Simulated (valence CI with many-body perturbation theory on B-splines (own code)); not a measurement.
# Forbidden lines of Rg CV

Computed by valence CI with perturbative core correlation (CI+MBPT): five valence electrons over a frozen Dirac-Fock core [He], a basis of 11 s, 11 p, 10 d, 8 f, 5 g, 2 h functions for each j, with the one-electron correlation potential Σ1 (screened to all orders), the two-electron term Σ2, the three-electron term Σ3, Breit, model QED; selected single and double excitations, second order for the rest, scaled by the run's own slope (own B-spline code, finite nucleus).

No measured spectrum was set against this ion. As an estimate, large intervals hold to a few tenths of a per cent, small ones and those within an open d or f shell to about a per cent. Among the levels kept, up to 5000 cm⁻¹ of a level comes from second order outside the variational space, and about a tenth of that is noise between levels of different J, which matters for small intervals. The start configuration was taken from a lighter ion of the sequence.

Lines 51 to 100 of 100 in falling wavelength, among levels below 36641 eV, chosen from the decays that carry over 1 % of a level's rate. Wavelengths and rates use the calculated energies. Electric multipoles are in the length gauge, E1 and E2 with the static RPA response of the core. S is in atomic units (e²a₀⁴ for E2 and M2, e²a₀⁶ for E3), for M1 in squared Bohr magnetons. Weak lines are less certain than strong ones. Lines between different terms over intervals too small for the method are left out, as are lines whose strength nearly cancels. The highest levels of a list are the least certain.

Levels are named by their leading jj configuration (3d3/2^4 stands for four electrons in 3d with j = 3/2), which in mixed levels can hold well under half, so a name can repeat and another be missing. Letters in brackets count levels of one name in rising energy.

```tsv
λ vac (nm)	Upper	Lower	Type	A (s⁻¹)	S (a.u.)
0.06494	(2s^2 2p1/2 2p3/2 3p1/2) J=3/2 [b]	(2s^2 2p1/2 2p3/2^2) J=3/2	E2	2.04e+12	8.39e-07
0.05628	(2s^2 2p1/2 2p3/2 3p3/2) J=3/2 [b]	(2s^2 2p1/2 2p3/2^2) J=1/2	E2	6.63e+12	1.34e-06
0.05628	(2s 2p1/2^2 2p3/2 3p3/2) J=7/2	(2s 2p1/2^2 2p3/2^2) J=5/2	E2	1.19e+13	4.80e-06
0.05628	(2s^2 2p1/2 2p3/2 3p3/2) J=5/2 [b]	(2s^2 2p1/2 2p3/2^2) J=1/2	E2	6.70e+12	2.02e-06
0.05624	(2s 2p1/2^2 2p3/2 3p3/2) J=1/2 [b]	(2s 2p1/2^2 2p3/2^2) J=3/2	E2	2.04e+13	2.05e-06
0.05621	(2s^2 2p1/2^2 3p3/2) J=3/2	(2s^2 2p1/2^2 2p3/2) J=3/2	E2	1.67e+13	3.35e-06
0.05614	(2s^2 2p1/2 2p3/2 3p3/2) J=5/2 [a]	(2s^2 2p1/2 2p3/2^2) J=5/2	E2	2.66e+12	7.95e-07
0.05613	(2s^2 2p1/2 2p3/2 3p3/2) J=1/2 [a]	(2s^2 2p1/2 2p3/2^2) J=5/2	E2	4.21e+12	4.19e-07
0.05613	(2s^2 2p1/2 2p3/2 3p3/2) J=7/2	(2s^2 2p1/2 2p3/2^2) J=5/2	E2	1.21e+13	4.80e-06
0.05612	(2s^2 2p1/2 2p3/2 3p3/2) J=3/2 [a]	(2s^2 2p1/2 2p3/2^2) J=5/2	E2	9.22e+12	1.83e-06
0.05611	(2s^2 2p1/2 2p3/2 3p3/2) J=5/2 [a]	(2s^2 2p1/2 2p3/2^2) J=3/2	E2	1.07e+13	3.19e-06
0.05611	(2s 2p1/2^2 2p3/2 3p3/2) J=1/2 [a]	(2s 2p1/2^2 2p3/2^2) J=5/2	E2	1.94e+13	1.93e-06
0.05610	(2s^2 2p1/2 2p3/2 3p3/2) J=1/2 [a]	(2s^2 2p1/2 2p3/2^2) J=3/2	E2	9.27e+12	9.20e-07
0.05609	(2s^2 2p1/2 2p3/2 3p3/2) J=3/2 [a]	(2s^2 2p1/2 2p3/2^2) J=3/2	E2	4.01e+12	7.95e-07
0.05586	(2s^2 2p1/2 2p3/2 3p3/2) J=1/2 [b]	(2s^2 2p1/2 2p3/2^2) J=5/2	E2	2.14e+13	2.08e-06
0.05583	(2s^2 2p1/2 2p3/2 3p3/2) J=1/2 [b]	(2s^2 2p1/2 2p3/2^2) J=3/2	E2	1.23e+13	1.19e-06
0.05437	(2s 2p1/2^2 2p3/2 3d5/2) J=9/2	(2s 2p1/2^2 2p3/2^2) J=5/2	M2	2.15e+12	9.10e-07
0.05437	(2s 2p1/2^2 2p3/2 3d5/2) J=9/2	(2s 2p1/2^2 2p3/2^2) J=5/2	E3	1.43e+11	6.40e-08
0.05419	(2s^2 2p1/2 2p3/2 3d5/2) J=9/2	(2s^2 2p1/2 2p3/2^2) J=5/2	M2	2.15e+12	8.97e-07
0.05419	(2s^2 2p1/2 2p3/2 3d5/2) J=9/2	(2s^2 2p1/2 2p3/2^2) J=5/2	E3	1.46e+11	6.35e-08
0.05418	(2s^2 2p1/2 2p3/2 3d5/2) J=7/2 [a]	(2s^2 2p1/2 2p3/2^2) J=3/2	M2	1.85e+12	6.18e-07
0.04147	(2s^2 2p1/2^2 4p3/2) J=3/2	(2s^2 2p1/2^2 2p3/2) J=3/2	E2	6.14e+12	2.69e-07
0.04083	(2s^2 2p1/2^2 4f7/2) J=7/2	(2s^2 2p1/2^2 2p3/2) J=3/2	E2	7.33e+13	5.94e-06
0.03794	(2s^2 2p1/2 2p3/2 3p3/2) J=5/2 [a]	(2s^2 2p1/2^2 2p3/2) J=3/2	M1	3.64e+12	4.42e-02
0.03794	(2s^2 2p1/2 2p3/2 3p3/2) J=5/2 [a]	(2s^2 2p1/2^2 2p3/2) J=3/2	E2	2.97e+12	1.25e-07
0.03794	(2s^2 2p1/2 2p3/2 3p3/2) J=1/2 [a]	(2s^2 2p1/2^2 2p3/2) J=3/2	E2	7.07e+12	9.93e-08
0.03794	(2s^2 2p1/2 2p3/2 3p3/2) J=1/2 [a]	(2s^2 2p1/2^2 2p3/2) J=3/2	M1	2.48e+12	1.00e-02
0.03794	(2s^2 2p1/2 2p3/2 3p3/2) J=7/2	(2s^2 2p1/2^2 2p3/2) J=3/2	E2	1.67e+13	9.38e-07
0.03794	(2s^2 2p1/2 2p3/2 3p3/2) J=3/2 [a]	(2s^2 2p1/2^2 2p3/2) J=3/2	E2	1.39e+13	3.90e-07
0.03788	(2s^2 2p1/2 2p3/2 3p3/2) J=3/2 [b]	(2s^2 2p1/2^2 2p3/2) J=3/2	M1	3.56e+12	2.87e-02
0.03788	(2s^2 2p1/2 2p3/2 3p3/2) J=3/2 [b]	(2s^2 2p1/2^2 2p3/2) J=3/2	E2	2.69e+12	7.48e-08
0.03787	(2s^2 2p1/2 2p3/2 3p3/2) J=5/2 [b]	(2s^2 2p1/2^2 2p3/2) J=3/2	E2	1.38e+13	5.78e-07
0.03782	(2s^2 2p1/2 2p3/2 3p3/2) J=1/2 [b]	(2s^2 2p1/2^2 2p3/2) J=3/2	E2	9.13e+12	1.26e-07
0.03712	(2s 2p1/2^2 2p3/2 3d3/2) J=5/2 [a]	(2s^2 2p1/2^2 2p3/2) J=3/2	E2	8.38e+13	3.16e-06
0.03711	(2s 2p1/2^2 2p3/2 3d3/2) J=7/2	(2s^2 2p1/2^2 2p3/2) J=3/2	E2	1.40e+14	7.05e-06
0.03710	(2s 2p1/2^2 2p3/2 3d3/2) J=3/2 [a]	(2s^2 2p1/2^2 2p3/2) J=3/2	E2	3.00e+13	7.52e-07
0.03705	(2s^2 2p1/2 2p3/2 3d5/2) J=7/2 [a]	(2s^2 2p1/2^2 2p3/2) J=3/2	M2	1.69e+12	8.45e-08
0.03704	(2s^2 2p1/2 2p3/2 3d5/2) J=9/2	(2s^2 2p1/2^2 2p3/2) J=3/2	E3	6.72e+11	2.05e-08
0.03699	(2s^2 2p1/2^2 5p3/2) J=3/2	(2s^2 2p1/2^2 2p3/2) J=3/2	E2	5.69e+12	1.41e-07
0.03693	(2s 2p1/2^2 2p3/2 3d3/2) J=5/2 [b]	(2s^2 2p1/2^2 2p3/2) J=3/2	E2	7.66e+13	2.82e-06
0.03693	(2s 2p1/2^2 2p3/2 3d3/2) J=3/2 [b]	(2s^2 2p1/2^2 2p3/2) J=3/2	E2	1.07e+14	2.62e-06
0.03691	(2s 2p1/2^2 2p3/2 3d3/2) J=1/2 [b]	(2s^2 2p1/2^2 2p3/2) J=3/2	E2	1.41e+14	1.73e-06
0.03673	(2s^2 2p1/2^2 5f7/2) J=7/2	(2s^2 2p1/2^2 2p3/2) J=3/2	E2	5.63e+13	2.69e-06
0.03642	(2s 2p1/2^2 2p3/2 3d5/2) J=5/2 [a]	(2s^2 2p1/2^2 2p3/2) J=3/2	E2	1.22e+14	4.20e-06
0.03639	(2s 2p1/2^2 2p3/2 3d5/2) J=3/2 [a]	(2s^2 2p1/2^2 2p3/2) J=3/2	E2	2.28e+14	5.19e-06
0.03636	(2s 2p1/2^2 2p3/2 3d5/2) J=1/2	(2s^2 2p1/2^2 2p3/2) J=3/2	E2	2.35e+14	2.66e-06
0.03626	(2s 2p1/2^2 2p3/2 3d5/2) J=7/2 [b]	(2s^2 2p1/2^2 2p3/2) J=3/2	E2	1.34e+14	6.00e-06
0.03495	(2s^2 2p1/2^2 6p3/2) J=3/2	(2s^2 2p1/2^2 2p3/2) J=3/2	E2	1.60e+12	2.98e-08
0.03485	(2s^2 2p1/2^2 6f5/2) J=5/2	(2s^2 2p1/2^2 2p3/2) J=3/2	E2	7.50e+12	2.07e-07
0.03482	(2s^2 2p1/2^2 6f7/2) J=7/2	(2s^2 2p1/2^2 2p3/2) J=3/2	E2	3.11e+13	1.14e-06
```

Timing: the calculation behind this needed 84 s (wall time) on one thread of Arm Neoverse V1. The host was shared with other jobs.
